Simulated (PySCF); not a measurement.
The aim was a calculation of BrHg (SMILES [Br][Hg+]), charge +1, singlet, at a GFN2-xTB geometry (such geometries of metal compounds can be far from the true shape) (core potentials on Hg) with PySCF with PBE0/def2-SVP, IEF-PCM(water).

The PySCF input:
```python
from pyscf import gto, scf, dft, solvent

mol = gto.M(
    atom='''
Hg   -0.00000000   -0.00000000   -0.70930791
Br    0.00000000    0.00000000    1.62127522
''',
    basis='def2-svp',
    ecp={'Hg': 'def2-svp'},
    charge=1,
    verbose=4,
)

mf = dft.RKS(mol)
mf.xc = 'pbe0'
mf = mf.PCM()
mf.with_solvent.method = 'IEFPCM-SMD'
mf.with_solvent.eps = 78.3553
mf.kernel()
```

It wrote (shortened):

```
DIIS = <class 'pyscf.scf.diis.CDIIS'>
diis_start_cycle = 1
diis_space = 8
diis_damp = 0
SCF conv_tol = 1e-09
SCF conv_tol_grad = None
SCF max_cycles = 50
direct_scf = True
direct_scf_tol = 1e-13
XC library pyscf.dft.libxc version 7.1.2
    S. Lehtola, C. Steigemann, M. J. T. Oliveira, and M. A. L. Marques,  SoftwareX 7, 1–5 (2018)
XC functionals = pbe0
    C. Adamo and V. Barone,  J. Chem. Phys. 110, 6158 (1999)
    M. Ernzerhof and G. E. Scuseria,  J. Chem. Phys. 110, 5029 (1999)
radial grids:
    Treutler-Ahlrichs [JCP 102, 346 (1995); DOI:10.1063/1.469408] (M4) radial grids

becke partition: Becke, JCP 88, 2547 (1988); DOI:10.1063/1.454033
pruning grids: <function nwchem_prune>
grids dens level: 3
symmetrized grids: False
atomic radii adjust function: <function treutler_atomic_radii_adjust>
small_rho_cutoff = 0
******** <class 'pyscf.solvent.pcm.PCM'> (In testing) ********

WARN: PCM is an experimental feature. It is still in testing.
Features and APIs may be changed in the future.

lebedev_order = 29 (302 grids per sphere)
eps = 78.3553
frozen = False
Set gradient conv threshold to 3.16228e-05
Initial guess from minao.
tot grids = 44168
Traceback (most recent call last):
  File "input.py", line 19, in <module>
  File "<string>", line 2, in kernel
  File "site-packages/pyscf/scf/hf.py", line 2099, in scf
  File "site-packages/pyscf/scf/hf.py", line 132, in kernel
  File "site-packages/pyscf/solvent/_attach_solvent.py", line 88, in get_veff
  File "site-packages/pyscf/solvent/ddcosmo.py", line 764, in kernel
  File "site-packages/pyscf/solvent/pcm.py", line 470, in _get_vind
  File "site-packages/pyscf/solvent/pcm.py", line 445, in build
RuntimeError: Unknown implicit solvent model: IEFPCM-SMD
```

Problem. Diagnose this run.

Solution. The model's name is misspelt. The program stops before any SCF cycle: `RuntimeError: Unknown implicit solvent model: IEFPCM-SMD`. Mend: 'IEF-PCM'.
```diff
 mf = mf.PCM()
-mf.with_solvent.method = 'IEFPCM-SMD'
+mf.with_solvent.method = 'IEF-PCM'
 mf.with_solvent.eps = 78.3553
```
The mended run converges to -2726.85300 Eh.
